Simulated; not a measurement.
# One molecule, several partners

CH₃Cl (SMILES CCl) beside different partners, each pair relaxed from a docking trial to one local arrangement, named by its closest contact against the van der Waals radii; a more strongly bound one may exist. Pairs that react, share a proton or have a doubtful reference are left out. Counterpoise interaction energies from the frozen fragments; negative means bound. Gas-phase electronic energies, without zero-point energy, by CCSD(T) at an estimated basis limit (MP2 extrapolated from triple and quadruple zeta, plus CCSD(T) − MP2 in triple zeta); the program, def2-TZVPPD and QZVPPD, frozen cores, on PBE0-D4/def2-TZVP (TZVPD for anions) structures. Extrapolation: Hartree–Fock as exp(−7.88 √X), correlation as X^−2.97.

```
partner  closest contact, atom of CH₃Cl first (Å)  Hartree–Fock limit (kcal/mol)  interaction energy (kcal/mol)
    H₂O                               Cl···H 2.49                          -1.35                          -3.53
     H₂                               Cl···H 3.01                           0.24                          -0.64
    CH₄                               Cl···H 3.06                           0.47                          -1.01
    Cl⁻                               C···Cl 3.14                          -8.43                         -10.89
     CO                               Cl···C 3.43                           0.33                          -1.27
     HF                               Cl···H 2.17                          -2.51                              ?
```

Problem. What is the interaction energy with HF? (To be estimated.)

Solution. The calculation gives: -4.72 kcal/mol. It counts from the two fragments frozen as in the pair.

No T1 diagnostic of these runs exceeds 0.019.

For scale, one of the runs: CCSD(T)/def2-TZVPPD, 244 basis functions, launched by `dft run in.yaml --threads 4 --pin off --events-out ev --progress --plain --max-ram 9574MiB`. Time: 73 s of wall clock on 4 CPU threads of an Arm Neoverse V1; the host was shared. Peak host memory: 4.8 GiB.
